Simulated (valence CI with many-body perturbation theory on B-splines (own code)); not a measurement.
Level structure of Pa LXXVIII

Calculated by relativistic CI+MBPT: four valence electrons over a frozen Dirac-Fock core [Ne], a basis of 11 s, 11 p, 10 d, 8 f, 5 g, 2 h functions for each j, with the one-electron correlation potential Σ1 (screened to all orders), the two-electron term Σ2, the three-electron term Σ3, Breit, model QED; selected single and double excitations, second order for the rest, scaled by the run's own slope (own B-spline code, finite nucleus).

The last digits are not significant, and no measured levels were compared; by estimate large intervals hold to a few tenths of a per cent, small ones and those within an open d or f shell to about a per cent. Among the levels kept, up to 600 cm⁻¹ of a level comes from second order outside the variational space, and about a tenth of that is noise between levels of different J, which matters for small intervals.

Levels 91 to 135 of 165, with energies above the lowest level, (3s^2 3p1/2^2) J=0. "Leading %" is the weight of the configuration and term that name the level; weights of strongly mixed levels are sums over their largest components and can fall short, so below about 35 % the name and the second component can differ from the true leading terms, or belong to a minority configuration. In the jj column 3d3/2^4 stands for four electrons in 3d with j = 3/2. Lifetimes count E1, E2, E3, M1 and M2 decay at the calculated energies, and are blank where another channel may lead or the interval is too uncertain; long ones can be off by a factor of two.

```tsv
No.	Configuration	Term	J	E (eV)	Leading %	g	Second component	Lifetime	Leading jj
91	3s 3p 3d2	1D°	2	3019.1	24	1.019	13 % 3s 3p 3d2 3D°	600 fs	3s 3p1/2 3d3/2 3d5/2 (97 %)
92	3s 3p 3d2	3D°	1	3027.1	51	0.988	12 % 3s 3p 3d2 3P°	501 fs	3s 3p1/2 3d3/2 3d5/2 (96 %)
93	3s 3p 3d2	3P°	0	3031.2	48		25 % 3s 3p 3d2 5D°	538 fs	3s 3p1/2 3d3/2 3d5/2 (97 %)
94	3p2 3d2	3F	2	3041.8	41	0.759	21 % 3p2 3d2 5G	3.22 ps	3p1/2^2 3d3/2^2 (99 %)
95	3s 3p 3d2	3D°	3	3042.3	23	1.233	22 % 3s 3p 3d2 5D°	51.1 fs	3s 3p1/2 3d3/2 3d5/2 (85 %)
96	3s 3p 3d2	3P°	2	3044.8	22	1.314	17 % 3s 3p 3d2 5D°	61.7 fs	3s 3p1/2 3d3/2 3d5/2 (99 %)
97	3s 3p 3d2	3F°	4	3051.1	43	1.214	17 % 3s 3p 3d2 5D°	45.1 fs	3s 3p1/2 3d3/2 3d5/2 (87 %)
98	3s2 3d2	1S	0	3051.6	64		34 % 3s2 3d2 3P	441 fs	3s^2 3d5/2^2 (97 %)
99	3s 3p 3d2	3D°	2	3064.7	21	1.171	13 % 3s 3p 3d2 3F°	40.0 fs	3s 3p1/2 3d3/2 3d5/2 (87 %)
100	3s 3p 3d2	3G°	3	3065.8	28	1.004	18 % 3s 3p 3d2 1F°	49.4 fs	3s 3p1/2 3d3/2 3d5/2 (90 %)
101	3p2 3d2	3P	0	3075.8	59		25 % 3p2 3d2 5D	3.12 ps	3p1/2^2 3d3/2^2 (99 %)
102	3s 3p 3d2	1P°	1	3078.8	14	1.091	12 % 3s 3p 3d2 3D°	35.9 fs	3s 3p1/2 3d3/2 3d5/2 (78 %)
103	3s 3p3	3P°	2	3204.5	50	1.455	20 % 3s 3p3 5S°	71.3 fs	3s 3p3/2^3 (99 %)
104	3s 3p 3d2	5D°	4	3208.2	33	1.285	18 % 3s 3p 3d2 5F°	546 fs	3s 3p1/2 3d5/2^2 (99 %)
105	3s 3p 3d2	3D°	2	3226.8	25	1.339	18 % 3s 3p 3d2 3P°	541 fs	3s 3p1/2 3d5/2^2 (99 %)
106	3s 3p 3d2	3G°	5	3229.5	38	1.197	22 % 3s 3p 3d2 5G°	714 fs	3s 3p1/2 3d5/2^2 (99 %)
107	3s 3p 3d2	3D°	3	3247.3	29	1.213	23 % 3s 3p 3d2 3F°	586 fs	3s 3p1/2 3d5/2^2 (99 %)
108	3s 3p 3d2	3G°	4	3250.2	29	1.058	18 % 3s 3p 3d2 1G°	588 fs	3s 3p1/2 3d5/2^2 (98 %)
109	3s 3p3	1P°	1	3250.7	35	1.165	25 % 3s 3p3 3D°	29.9 fs	3s 3p3/2^3 (99 %)
110	3s 3p 3d2	3D°	3	3253.8	36	1.145	16 % 3s 3p 3d2 3F°	379 fs	3s 3p1/2 3d5/2^2 (96 %)
111	3s 3p 3d2	3F°	2	3259.8	25	1.057	23 % 3s 3p 3d2 1D°	433 fs	3s 3p1/2 3d5/2^2 (97 %)
112	3s 3p 3d2	3P°	1	3261.4	31	1.173	22 % 3s 3p 3d2 3D°	405 fs	3s 3p1/2 3d5/2^2 (97 %)
113	3s 3p 3d2	3P°	0	3264.5	76		18 % 3s 3p 3d2 5D°	491 fs	3s 3p1/2 3d5/2^2 (99 %)
114	3p2 3d2	3F	3	3267.3	33	1.063	20 % 3p2 3d2 5G	1.10 ps	3p1/2^2 3d3/2 3d5/2 (99 %)
115	3p2 3d2	3P	2	3282.1	23	1.154	9 % 3p2 3d2 5P	1.03 ps	3p1/2^2 3d3/2 3d5/2 (99 %)
116	3p2 3d2	1G	4	3287.2	26	1.039	21 % 3p2 3d2 3H	1.01 ps	3p1/2^2 3d3/2 3d5/2 (99 %)
117	3s 3p 3d2	3P°	1	3288.0	48	1.286	19 % 3s 3p 3d2 1P°	408 fs	3s 3p1/2 3d5/2^2 (98 %)
118	3p2 3d2	3P	1	3289.8	38	1.490	31 % 3p2 3d2 5D	976 fs	3p1/2^2 3d3/2 3d5/2 (99 %)
119	3p4	1D	2	3456.4	28	1.249	13 % 3p4 3P	64.8 fs	3s 3p3/2^2 3d3/2 (58 %)
120	3p4	3P	1	3466.9	58	1.607	16 % 3s 3p2 3d 5P	50.1 fs	3p1/2 3p3/2^3 (58 %)
121	3s 3p2 3d	5P	1	3481.8	26	1.584	25 % 3p4 3P	34.8 fs	3s 3p3/2^2 3d3/2 (74 %)
122	3s 3p2 3d	3F	3	3481.9	24	1.266	24 % 3s 3p2 3d 5D	65.2 fs	3s 3p3/2^2 3d3/2 (98 %)
123	3p4	1D	2	3487.9	22	1.228	17 % 3s 3p2 3d 5D	40.8 fs	3s 3p3/2^2 3d3/2 (64 %)
124	3s 3p2 3d	3F	4	3489.3	43	1.198	22 % 3s 3p2 3d 5F	66.0 fs	3s 3p3/2^2 3d3/2 (99 %)
125	3p2 3d2	3F	4	3504.2	33	1.172	13 % 3p2 3d2 5D	659 fs	3p1/2^2 3d5/2^2 (99 %)
126	3p2 3d2	3P	2	3517.8	22	1.190	16 % 3p2 3d2 3F	579 fs	3p1/2^2 3d5/2^2 (99 %)
127	3s 3p2 3d	3D	1	3524.4	59	0.642	14 % 3s 3p2 3d 5F	37.6 fs	3s 3p3/2^2 3d3/2 (95 %)
128	3s 3p2 3d	3D	2	3541.1	48	1.102	24 % 3s 3p2 3d 1D	36.7 fs	3s 3p3/2^2 3d3/2 (96 %)
129	3s 3p2 3d	3P	0	3542.0	81		11 % 3s 3p2 3d 5D	25.6 fs	3s 3p3/2^2 3d3/2 (96 %)
130	3s 3p2 3d	3F	3	3542.0	33	0.989	30 % 3s 3p2 3d 1F	26.5 fs	3s 3p3/2^2 3d3/2 (99 %)
131	3p2 3d2	3P	0	3552.3	62		21 % 3p2 3d2 1S	486 fs	3p1/2^2 3d5/2^2 (98 %)
132	3s 3p2 3d	3D	1	3554.6	49	0.999	18 % 3s 3p2 3d 3P	22.3 fs	3s 3p3/2^2 3d3/2 (87 %)
133	3s 3p2 3d	3F	2	3560.9	26	1.034	21 % 3s 3p2 3d 3D	19.1 fs	3s 3p3/2^2 3d3/2 (78 %)
134	3s 3p2 3d	5F	5	3661.2	63	1.306	37 % 3s 3p2 3d 3G	244 fs	3s 3p3/2^2 3d5/2 (100 %)
135	3s 3p2 3d	3F	4	3665.8	51	1.310	36 % 3s 3p2 3d 5D	193 fs	3s 3p3/2^2 3d5/2 (99 %)
```

Timing: the run behind this took 66 s (wall time) on one thread of AMD EPYC 9R45 (Zen 5). The host was shared, so the time is rough.
